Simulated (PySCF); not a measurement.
PySCF job for C2H4N, SMILES CC#[NH+], charge +1, PBE0/def2-TZVPD. Geometry: PBE-D3(BJ)/def2-TZVP. The isomer is the one that the SMILES or the coordinates give; other isomers of the formula were not compared.

```python
import numpy as np
from pyscf import gto, scf, dft, lo
from pyscf.data import radii
from pyscf.prop.polarizability import rks as pol

mol = gto.M(
    atom='''
    C    -0.00000000   -0.00000000   -1.26574653
    C     0.00000000    0.00000001    0.16215495
    N    -0.00000000   -0.00000000    1.31167717
    H     0.90149558    0.52047872   -1.62929072
    H    -0.90149558    0.52047872   -1.62929072
    H    -0.00000000   -1.04095743   -1.62929072
    H     0.00000000    0.00000000    2.32768142
    ''',
    basis='def2-TZVPD',
    charge=1,
    spin=0,
    symmetry=True,
    max_memory=1600,
    verbose=4,
)
mf = dft.RKS(mol, xc='pbe0').density_fit(auxbasis='def2-universal-jkfit')
mf.grids.level = 3
mf.conv_tol = 1e-10
mf.max_cycle = 100
mf.kernel()
mf.analyze()

# [left out here: the lines that compute and print the populations, bond orders and multipoles]
```

Output:

```
PySCF version 2.14.0

[INPUT] verbose = 4
[INPUT] num. atoms = 7
[INPUT] num. electrons = 22
[INPUT] charge = 1
[INPUT] spin (= nelec alpha-beta = 2S) = 0
[INPUT] symmetry True subgroup None
[INPUT] Mole.unit = angstrom
[INPUT] Symbol           X                Y                Z      unit          X                Y                Z       unit  Magmom
[INPUT]  1 C      0.000000000000   0.000000000000  -1.265746530000 AA    0.000000000000   0.000000000000  -2.391914284819 Bohr   0.0
[INPUT]  2 C      0.000000000000   0.000000010000   0.162154950000 AA    0.000000000000   0.000000018897   0.306428445243 Bohr   0.0
[INPUT]  3 N      0.000000000000   0.000000000000   1.311677170000 AA    0.000000000000   0.000000000000   2.478710615145 Bohr   0.0
[INPUT]  4 H      0.901495580000   0.520478720000  -1.629290720000 AA    1.703579748706   0.983562234464  -3.078913238095 Bohr   0.0
[INPUT]  5 H     -0.901495580000   0.520478720000  -1.629290720000 AA   -1.703579748706   0.983562234464  -3.078913238095 Bohr   0.0
[INPUT]  6 H      0.000000000000  -1.040957430000  -1.629290720000 AA    0.000000000000  -1.967124450031  -3.078913238095 Bohr   0.0
[INPUT]  7 H      0.000000000000   0.000000000000   2.327681420000 AA    0.000000000000   0.000000000000   4.398680389039 Bohr   0.0

nuclear repulsion = 65.3613503375806
point group symmetry = C3v, use subgroup Cs
symmetry origin: [ 0.00000000e+00  5.75134038e-09 -2.46486028e-09]
symmetry axis x: [ 8.66025404e-01 -4.99999999e-01 -9.77590581e-11]
symmetry axis y: [-0.00000000e+00 -1.95518117e-10  1.00000000e+00]
symmetry axis z: [-4.99999999e-01 -8.66025404e-01 -1.69323656e-10]
num. orbitals of irrep A' = 98
num. orbitals of irrep A" = 49
number of shells = 59
number of NR pGTOs = 200
number of NR cGTOs = 147
basis = def2-TZVPD
ecp = {}


[settings echo left out]
init E= -133.549983616588
HOMO (A") = -0.390497263259525  LUMO (A') = -0.042967455254293  gap/eV = 9.45677
 [note: the energy, HOMO, LUMO and gap above are those of the initial guess; converged: E = -132.95232, HOMO = -0.63301, LUMO = -0.25172 hartree]
[...]
MO #64 (A" #20), energy= 0.614876184646657 occ= 0
MO #65 (A' #45), energy= 0.681759715963485 occ= 0
MO #66 (A' #46), energy= 0.693712017294712 occ= 0
MO #67 (A" #21), energy= 0.693712776755178 occ= 0
MO #68 (A' #47), energy= 0.766472895129002 occ= 0
MO #69 (A' #48), energy= 0.884141623499538 occ= 0
MO #70 (A' #49), energy= 0.920610044898403 occ= 0
MO #71 (A" #22), energy= 0.920612200784655 occ= 0
MO #72 (A' #50), energy= 1.03987542144243 occ= 0
MO #73 (A" #23), energy= 1.03987576457697 occ= 0
MO #74 (A' #51), energy= 1.05459459810421 occ= 0
MO #75 (A' #52), energy= 1.17968659628548 occ= 0
MO #76 (A" #24), energy= 1.17968664103889 occ= 0
MO #77 (A' #53), energy= 1.34596696918023 occ= 0
MO #78 (A" #25), energy= 1.36891740637873 occ= 0
MO #79 (A' #54), energy= 1.36891760603606 occ= 0
MO #80 (A" #26), energy= 1.37066398551586 occ= 0
MO #81 (A' #55), energy= 1.43877154889813 occ= 0
MO #82 (A' #56), energy= 1.46690863663956 occ= 0
MO #83 (A" #27), energy= 1.46690904054226 occ= 0
MO #84 (A' #57), energy= 1.57627477285872 occ= 0
MO #85 (A" #28), energy= 1.57627591954437 occ= 0
MO #86 (A' #58), energy= 1.60299751708712 occ= 0
MO #87 (A' #59), energy= 1.66081847937183 occ= 0
MO #88 (A' #60), energy= 1.81437884930961 occ= 0
MO #89 (A" #29), energy= 1.86158869553785 occ= 0
MO #90 (A' #61), energy= 1.8615893697214 occ= 0
MO #91 (A' #62), energy= 2.03693009294213 occ= 0
MO #92 (A" #30), energy= 2.03693021491502 occ= 0
MO #93 (A' #63), energy= 2.05334506889175 occ= 0
MO #94 (A' #64), energy= 2.13231017477184 occ= 0
MO #95 (A" #31), energy= 2.13231111846331 occ= 0
MO #96 (A' #65), energy= 2.23438836059077 occ= 0
MO #97 (A" #32), energy= 2.23439124534223 occ= 0
MO #98 (A' #66), energy= 2.24162873830437 occ= 0
MO #99 (A' #67), energy= 2.33338385695753 occ= 0
MO #100 (A" #33), energy= 2.35203667309988 occ= 0
MO #101 (A' #68), energy= 2.38443171632403 occ= 0
MO #102 (A' #69), energy= 2.40285324215085 occ= 0
MO #103 (A" #34), energy= 2.40285344250866 occ= 0
MO #104 (A' #70), energy= 2.49427911590096 occ= 0
MO #105 (A" #35), energy= 2.49428011854729 occ= 0
MO #106 (A' #71), energy= 2.58028561213512 occ= 0
MO #107 (A" #36), energy= 2.68708129825538 occ= 0
MO #108 (A' #72), energy= 2.68708325860925 occ= 0
MO #109 (A' #73), energy= 2.71686173492368 occ= 0
MO #110 (A' #74), energy= 2.81359239693098 occ= 0
MO #111 (A" #37), energy= 2.8135932900043 occ= 0
MO #112 (A' #75), energy= 2.87661588293677 occ= 0
MO #113 (A' #76), energy= 2.88228463791618 occ= 0
MO #114 (A" #38), energy= 2.8822860278145 occ= 0
MO #115 (A' #77), energy= 2.97923134817739 occ= 0
MO #116 (A" #39), energy= 2.97923549811313 occ= 0
MO #117 (A' #78), energy= 3.10547578851875 occ= 0
MO #118 (A" #40), energy= 3.14374833500014 occ= 0
MO #119 (A' #79), energy= 3.36845006855949 occ= 0
MO #120 (A' #80), energy= 3.36901472264222 occ= 0
MO #121 (A" #41), energy= 3.36901573586173 occ= 0
MO #122 (A' #81), energy= 3.38388333920437 occ= 0
MO #123 (A" #42), energy= 3.51008328390474 occ= 0
MO #124 (A' #82), energy= 3.51008339635412 occ= 0
MO #125 (A' #83), energy= 3.66119355688021 occ= 0
MO #126 (A" #43), energy= 3.66581573011051 occ= 0
MO #127 (A' #84), energy= 3.77595348370936 occ= 0
MO #128 (A" #44), energy= 3.77595410489884 occ= 0
MO #129 (A' #85), energy= 3.89777937138127 occ= 0
MO #130 (A' #86), energy= 4.14956904885357 occ= 0
MO #131 (A' #87), energy= 4.25436844313959 occ= 0
MO #132 (A" #45), energy= 4.25436928770286 occ= 0
MO #133 (A' #88), energy= 4.35641080441965 occ= 0
MO #134 (A" #46), energy= 4.35641112018884 occ= 0
MO #135 (A' #89), energy= 4.42924483277838 occ= 0
MO #136 (A' #90), energy= 4.45080708263399 occ= 0
MO #137 (A" #47), energy= 4.450808074501 occ= 0
MO #138 (A' #91), energy= 4.87868854085533 occ= 0
MO #139 (A" #48), energy= 4.87868860542673 occ= 0
MO #140 (A' #92), energy= 4.9957295848345 occ= 0
MO #141 (A' #93), energy= 5.53522714054926 occ= 0
MO #142 (A" #49), energy= 5.53522739220523 occ= 0
MO #143 (A' #94), energy= 5.61421064080611 occ= 0
MO #144 (A' #95), energy= 6.33442302542307 occ= 0
MO #145 (A' #96), energy= 22.3518781831721 occ= 0
MO #146 (A' #97), energy= 23.3205227954802 occ= 0
MO #147 (A' #98), energy= 32.4151036536109 occ= 0
 ** Mulliken pop on meta-lowdin orthogonal AOs  **
 ** Mulliken pop  **
pop of  0 C 1s            1.99990
pop of  0 C 2s            1.02505
pop of  0 C 3s            0.00315
pop of  0 C 4s            0.00268
pop of  0 C 5s            0.00030
pop of  0 C 6s            0.00018
pop of  0 C 2px           1.18194
pop of  0 C 2py           1.18194
pop of  0 C 2pz           0.94664
pop of  0 C 3px           0.00284
pop of  0 C 3py           0.00284
pop of  0 C 3pz           0.00433
pop of  0 C 4px           0.00087
pop of  0 C 4py           0.00087
pop of  0 C 4pz           0.00205
pop of  0 C 3dxy          0.00163
pop of  0 C 3dyz          0.00002
pop of  0 C 3dz^2         0.00323
pop of  0 C 3dxz          0.00002
pop of  0 C 3dx2-y2       0.00163
pop of  0 C 4dxy          0.00018
pop of  0 C 4dyz          0.00051
pop of  0 C 4dz^2         0.00029
pop of  0 C 4dxz          0.00051
pop of  0 C 4dx2-y2       0.00018
pop of  0 C 5dxy          0.00025
pop of  0 C 5dyz          0.00007
pop of  0 C 5dz^2         0.00103
pop of  0 C 5dxz          0.00007
pop of  0 C 5dx2-y2       0.00025
pop of  0 C 4f-3          0.00120
pop of  0 C 4f-2          0.00004
pop of  0 C 4f-1          0.00005
pop of  0 C 4f+0          0.00128
pop of  0 C 4f+1          0.00005
pop of  0 C 4f+2          0.00004
pop of  0 C 4f+3          0.00000
pop of  1 C 1s            1.99990
pop of  1 C 2s            0.94476
pop of  1 C 3s            0.00732
pop of  1 C 4s            0.00167
pop of  1 C 5s            0.00075
pop of  1 C 6s            0.00032
pop of  1 C 2px           0.78289
pop of  1 C 2py           0.78289
pop of  1 C 2pz           1.03904
pop of  1 C 3px           0.00381
pop of  1 C 3py           0.00381
pop of  1 C 3pz           0.00661
pop of  1 C 4px           0.00027
pop of  1 C 4py           0.00027
pop of  1 C 4pz           0.00211
pop of  1 C 3dxy          0.00007
pop of  1 C 3dyz          0.00172
pop of  1 C 3dz^2         0.00316
pop of  1 C 3dxz          0.00172
pop of  1 C 3dx2-y2       0.00007
pop of  1 C 4dxy          0.00002
pop of  1 C 4dyz          0.00086
pop of  1 C 4dz^2         0.00035
pop of  1 C 4dxz          0.00086
pop of  1 C 4dx2-y2       0.00002
pop of  1 C 5dxy          0.00000
pop of  1 C 5dyz          0.00020
pop of  1 C 5dz^2         0.00079
pop of  1 C 5dxz          0.00020
pop of  1 C 5dx2-y2       0.00000
pop of  1 C 4f-3          0.00000
pop of  1 C 4f-2          0.00002
pop of  1 C 4f-1          0.00067
pop of  1 C 4f+0          0.00327
pop of  1 C 4f+1          0.00067
pop of  1 C 4f+2          0.00002
pop of  1 C 4f+3          0.00000
pop of  2 N 1s            1.99992
pop of  2 N 2s            1.18877
pop of  2 N 3s            0.00690
pop of  2 N 4s            0.00132
pop of  2 N 5s            0.00047
pop of  2 N 6s            0.00005
pop of  2 N 2px           1.28375
pop of  2 N 2py           1.28375
pop of  2 N 2pz           1.27723
pop of  2 N 3px           0.00110
pop of  2 N 3py           0.00110
pop of  2 N 3pz           0.00375
pop of  2 N 4px           0.00026
pop of  2 N 4py           0.00026
pop of  2 N 4pz           0.00171
pop of  2 N 3dxy          0.00000
pop of  2 N 3dyz          0.00072
pop of  2 N 3dz^2         0.00669
pop of  2 N 3dxz          0.00072
pop of  2 N 3dx2-y2       0.00000
pop of  2 N 4dxy          0.00000
pop of  2 N 4dyz          0.00045
pop of  2 N 4dz^2         0.00068
pop of  2 N 4dxz          0.00045
pop of  2 N 4dx2-y2       0.00000
pop of  2 N 5dxy          0.00000
pop of  2 N 5dyz          0.00077
pop of  2 N 5dz^2         0.00116
pop of  2 N 5dxz          0.00077
pop of  2 N 5dx2-y2       0.00000
pop of  2 N 4f-3          0.00000
pop of  2 N 4f-2          0.00000
pop of  2 N 4f-1          0.00071
pop of  2 N 4f+0          0.00295
pop of  2 N 4f+1          0.00071
pop of  2 N 4f+2          0.00000
pop of  2 N 4f+3          0.00000
pop of  3 H 1s            0.76780
pop of  3 H 2s            0.00582
pop of  3 H 3s            0.00317
pop of  3 H 2px           0.00093
pop of  3 H 2py           0.00051
pop of  3 H 2pz           0.00087
pop of  3 H 3px           0.00050
pop of  3 H 3py           0.00088
pop of  3 H 3pz           0.00099
pop of  4 H 1s            0.76780
pop of  4 H 2s            0.00582
pop of  4 H 3s            0.00317
pop of  4 H 2px           0.00093
pop of  4 H 2py           0.00051
pop of  4 H 2pz           0.00087
pop of  4 H 3px           0.00050
pop of  4 H 3py           0.00088
pop of  4 H 3pz           0.00099
pop of  5 H 1s            0.76780
pop of  5 H 2s            0.00582
pop of  5 H 3s            0.00317
pop of  5 H 2px           0.00031
pop of  5 H 2py           0.00113
pop of  5 H 2pz           0.00087
pop of  5 H 3px           0.00108
pop of  5 H 3py           0.00031
pop of  5 H 3pz           0.00099
pop of  6 H 1s            0.60935
pop of  6 H 2s            0.00925
pop of  6 H 3s            0.00646
pop of  6 H 2px           0.00017
pop of  6 H 2py           0.00017
pop of  6 H 2pz           0.00111
pop of  6 H 3px           0.00043
pop of  6 H 3py           0.00043
pop of  6 H 3pz           0.00187
 [note: PySCF takes these on meta-Lowdin orbitals]
 ** Mulliken atomic charges  **
charge of    0C =     -0.36812
charge of    1C =      0.40891
charge of    2N =     -0.06715
charge of    3H =      0.21853
charge of    4H =      0.21853
charge of    5H =      0.21853
charge of    6H =      0.37075

WARN: System has nonzero charge 1; the dipole moment is origin-dependent.
Location of origin: [0. 0. 0.]

Dipole moment(X, Y, Z, Debye):  0.00000, -0.00000,  0.90999
Mulliken charges [-0.3189 -0.0857  0.2547  0.2794  0.2794  0.2794  0.3117] spin [0. 0. 0. 0. 0. 0. 0.]
lowdin charges [ 0.029  -0.0057  0.3915  0.1359  0.1359  0.1359  0.1775] spin [0. 0. 0. 0. 0. 0. 0.]
meta_lowdin charges [-0.3681  0.4089 -0.0671  0.2185  0.2185  0.2185  0.3708] spin [0. 0. 0. 0. 0. 0. 0.]
IAO charges [-0.4766  0.4425 -0.1348  0.2535  0.2535  0.2535  0.4083] spin [0. 0. 0. 0. 0. 0. 0.]
bond order C1-C2: Mayer 0.963, Wiberg (Lowdin) 1.491
bond order C1-N3: Mayer -0.039, Wiberg (Lowdin) 0.382
bond order C2-N3: Mayer 2.793, Wiberg (Lowdin) 2.906
bond order C1-H4: Mayer 0.857, Wiberg (Lowdin) 0.815
bond order C2-H4: Mayer 0.052, Wiberg (Lowdin) 0.211
bond order C1-H5: Mayer 0.857, Wiberg (Lowdin) 0.815
bond order C2-H5: Mayer 0.052, Wiberg (Lowdin) 0.211
bond order C1-H6: Mayer 0.857, Wiberg (Lowdin) 0.815
bond order C2-H6: Mayer 0.052, Wiberg (Lowdin) 0.211
bond order C2-H7: Mayer -0.037, Wiberg (Lowdin) 0.241
bond order N3-H7: Mayer 0.918, Wiberg (Lowdin) 0.935
dipole / D [ 0.   -0.    0.91] traceless quadrupole (Buckingham) / D A [[-7.3755  0.     -0.    ]
 [ 0.     -7.3755  0.    ]
 [-0.      0.     14.751 ]]
ESP charges [-0.6352  0.6039 -0.3719  0.2939  0.2939  0.2942  0.5213]
Isotropic polarizability 26.3513247754
Polarizability anisotropy 19.0327697092
```

The calculation finished and met its thresholds.

Cost: about 23 core-seconds (a rough figure).
